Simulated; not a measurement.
Two members of one family (Series SiMe3X), computed with an electronic-structure code in the gas phase. Binding counts from free atoms in the multiplicity of their measured ground term, without zero-point energy. A dash marks a value that wasn't run or was left out as unsound. The structures are stationary points that may keep the symmetry of their start.

First: Si(eta1-allyl)Me3 (singlet, charge 0, PBE-D4/def2-SVP geometry).

```tsv
atom	x (Å)	y (Å)	z (Å)
Si1	-0.0328	0.7283	-0.0828
C2	-0.5083	-0.6889	1.1223
C3	-0.5467	-2.0190	0.4408
C4	0.4154	-2.9622	0.4819
H5	-1.4975	-0.4341	1.5619
H6	0.2332	-0.6816	1.9514
H7	-1.4359	-2.2121	-0.1896
H8	1.3252	-2.8308	1.0912
H9	0.3245	-3.9011	-0.0859
C10	-0.1666	2.3765	0.8399
H11	-1.2028	2.5565	1.1951
H12	0.1165	3.2261	0.1835
H13	0.5037	2.3968	1.7246
C14	-1.2161	0.7171	-1.5616
H15	-0.9775	1.5399	-2.2662
H16	-2.2704	0.8467	-1.2373
H17	-1.1472	-0.2371	-2.1219
C18	1.7410	0.4425	-0.6700
H19	1.8430	-0.5661	-1.1209
H20	2.4580	0.5098	0.1746
H21	2.0414	1.1927	-1.4309
```

```
            level  HOMO (eV)  LUMO (eV)  gap (eV)  vertical IE (eV)  vertical triplet (eV)  binding per atom (eV)
  PBE-D4/def2-SVP      -5.60      -0.49      5.11                 –                      –                   4.18
 PBE-D4/def2-TZVP      -5.70      -0.71      4.99              8.53                   4.10                   4.15
   B3LYP-D4/6-31G      -6.31       0.66      6.98                 –                      –                   4.01
 PBE0-D4/def2-SVP      -6.73       0.51      7.24                 –                      –                   4.14
PBE0-D4/def2-TZVP      -6.78       0.28      7.06              8.67                   3.99                   4.11
```

Second: Si(NMeEt)Me3 (singlet, charge 0, PBE-D4/def2-SVP geometry).

```xyz
25

Si   -0.3764    0.5995    0.6941
N     0.1620   -0.9317   -0.0060
C     1.3786   -1.5517    0.4825
C    -0.2530   -1.3757   -1.3298
C     0.5586   -0.8063   -2.5026
H     1.2902   -2.6638    0.4819
H     2.2947   -1.3006   -0.1093
H     1.5816   -1.2445    1.5292
H    -0.2028   -2.4903   -1.3599
H    -1.3256   -1.1230   -1.4749
H     0.2179   -1.2308   -3.4698
H     0.4553    0.2979   -2.5611
H     1.6394   -1.0345   -2.4017
C    -2.0583    1.0322   -0.0507
H    -2.4538    1.9476    0.4357
H    -2.7969    0.2204    0.1085
H    -1.9968    1.2368   -1.1393
C     0.8416    2.0155    0.3551
H     0.5246    2.9561    0.8522
H     0.9295    2.2160   -0.7326
H     1.8564    1.7649    0.7317
C    -0.5381    0.3939    2.5688
H     0.4378    0.1904    3.0568
H    -1.2240   -0.4408    2.8193
H    -0.9424    1.3225    3.0221
```

What does the change do? Estimate second minus first.


| level | Δ HOMO (eV) | Δ LUMO (eV) | Δ gap (eV) | Δ vertical IE (eV) | Δ vertical triplet (eV) | Δ binding per atom (eV) |
| --- | --- | --- | --- | --- | --- | --- |
| PBE-D4/def2-SVP | 1.11 | 1.02 | -0.09 | – | – | -0.11 |
| PBE-D4/def2-TZVP | 1.04 | 0.74 | -0.29 | -1.00 | 1.14 | -0.11 |
| B3LYP-D4/6-31G | 1.03 | 1.08 | 0.05 | – | – | -0.11 |
| PBE0-D4/def2-SVP | 0.90 | 0.85 | -0.05 | – | – | -0.11 |
| PBE0-D4/def2-TZVP | 0.83 | 0.53 | -0.30 | -0.99 | 1.69 | -0.11 |

Timing: 20 timed runs behind this (inputs of 21 to 25 atoms) needed 1.7 to 69 s of wall time each (median 6.5 s), on 2 to 4 threads of AMD EPYC 7R13 or Intel Xeon at 2.5 GHz, plus one NVIDIA H100 GPU for 10 of the runs. For example: PBE-D4/def2-SVP single point (2 runs), 1.7 to 4.8 s each on 2 to 4 threads, plus one NVIDIA H100 GPU for one of the runs; PBE0-D4/def2-SVP single point (2 runs), 1.9 to 8 s each on 2 to 4 threads, plus one NVIDIA H100 GPU for one of the runs; PBE-D4/def2-TZVP single point (6 runs), 3.1 to 23 s each on 2 to 4 threads, plus one NVIDIA H100 GPU for 3 of the runs; PBE-D4/def2-SVP relaxation (2 runs), 21 to 30 s each on 2 to 4 threads, plus one NVIDIA H100 GPU for one of the runs. Each time covers all that its run computed. The hosts and some GPUs were shared, so the times are rough. The program was a development build.
